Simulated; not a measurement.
Consider the formal exchange of groups at the Se–Ga bond: `[F][GaH][SeH]` + `CSC` → `CSC[SeH]` + `[F][GaH2]`.

Program: an electronic-structure code. Geometries: PBE0-D4/def2-TZVP. ΔE: electronic, gas phase. CCSD(T)/CBS adds triple-zeta CCSD(T) − MP2 to the extrapolated MP2 energy (def2 sets, frozen cores). DFT in def2-TZVPP. B3LYP here is the variant with VWN-RPA as its local correlation; programs differ in this. For Ga, Se outer-core shells are correlated without core-valence functions, which leaves a few kJ/mol of doubt a bond. Scalar relativity is left out up to krypton. Each species was taken in one conformer, which may not be the lowest.

```json
{"level": "B3LYP-D4", "ΔE (kJ/mol)": "149.6"}
{"level": "r2SCAN", "ΔE (kJ/mol)": "155.9"}
```

What does CCSD(T)/CBS give? (Estimate.)

Computed: +152.3 kJ/mol. The listed levels differ from it by -2.7, 3.6 kJ/mol.

Largest T1 diagnostic among the species: 0.014.

The D4 term adds −6.5 kJ/mol with B3LYP and −3.5 kJ/mol with PBE0; it sums over pairs of atoms, weighted by their polarisabilities, and B3LYP, whose exchange is more repulsive, gets the larger term. In def2-TZVPP, CCSD(T) changes the Hartree–Fock value by −17.2 kJ/mol (the triples alone add −2.8 kJ/mol) and MP2 changes it by −18.2 kJ/mol. From PBE to PBE0 (25 % exact exchange), in def2-TZVPP and without D4, ΔE moves by +5.4 kJ/mol.

CCSD(T)/CBS has its own doubt, a few kJ/mol and more with outer-core shells, so smaller differences from it don't rank the levels.

Wall times of runs on species here (4 to 10 atoms): PBE0-D4/def2-TZVPP single point (4 runs), 2 to 3.3 s each on 2 to 4 threads; PBE0-D4/def2-TZVP vibrational analysis (3 runs), 27 to 67 s each on 2 threads. The processor was Arm Neoverse V1 (where recorded). Some hosts were shared, and the program was a development build.
